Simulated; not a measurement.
The numbers below are computed, except where a source is named.
Task: Species: Md II. Configuration: [Xe] 4f14 5d10 5f13 6s1.75 6p6 7s1 6d0.25 (fractional occupations, a model configuration). Code: a radial shooting solver on a logarithmic mesh with Libxc functionals. Model: Dirac Kohn-Sham, HCTH/407, spin-unpolarised, spherical densities, finite nucleus; open shells are shared between the two j in proportion to 2j + 1; Fermi nuclear charge, rms radius 5.89 fm (estimated from 0.836 A^(1/3) + 0.57 fm). Some entries of the table are withheld. Estimate them.

| orbital | occ. | eigenvalue (hartree) | r(max) (bohr) |
|---|---|---|---|
| 1s1/2 | 2 | -5355.743 | 0.006782 |
| 2s1/2 | 2 | -1038.495 | 0.04185 |
| 2p1/2 | 2 | -1006.653 | 0.02891 |
| 2p3/2 | 4 | -780.4031 | 0.03909 |
| 3s1/2 | 2 | -269.9818 | 0.1188 |
| 3p1/2 | 2 | -254.9827 | (1) |
| 3p3/2 | 4 | -201.5672 | (2) |
| 3d3/2 | 4 | -177.9018 | 0.09848 |
| 3d5/2 | 6 | -167.7019 | 0.1036 |
| 4s1/2 | 2 | -72.53744 | 0.2633 |
| 4p1/2 | 2 | -65.49424 | 0.2582 |
| 4p3/2 | 4 | -50.90696 | 0.2958 |
| 4d3/2 | 4 | -39.77270 | 0.2822 |
| 4d5/2 | 6 | -37.19317 | 0.2925 |
| 4f5/2 | 6 | -22.49600 | (3) |
| 4f7/2 | 8 | -21.77382 | (4) |
| 5s1/2 | 2 | -16.92448 | 0.5341 |
| 5p1/2 | 2 | -13.98228 | 0.5440 |
| 5p3/2 | 4 | -10.16407 | 0.6186 |
| 5d3/2 | 4 | -5.85216 | 0.6529 |
| 5d5/2 | 6 | -5.28858 | 0.6762 |
| 6s1/2 | 1.75 | -2.56712 | 1.119 |
| 6p1/2 | 2 | -1.68538 | 1.209 |
| 6p3/2 | 4 | -1.10139 | 1.432 |
| 5f5/2 | 5.57143 | -0.55855 | 0.7938 |
| 5f7/2 | 7.42857 | -0.47770 | 0.8111 |
| 7s1/2 | 1 | -0.36344 | 2.966 |
| 6d3/2 | 0.1 | -0.25647 | 2.047 |
| 7p1/2 | 0 | -0.23334 | 3.765 |
| 6d5/2 | 0.15 | -0.23177 | 2.207 |
| 7p3/2 | 0 | -0.19393 | 4.627 |

Result: 
(1) 3p1/2 r(max) (bohr): 0.1092
(2) 3p3/2 r(max) (bohr): 0.1292
(3) 4f5/2 r(max) (bohr): 0.2433
(4) 4f7/2 r(max) (bohr): 0.2477

Cost: the calculation behind this needed 0.27 s of wall time on one thread (processor not recorded).
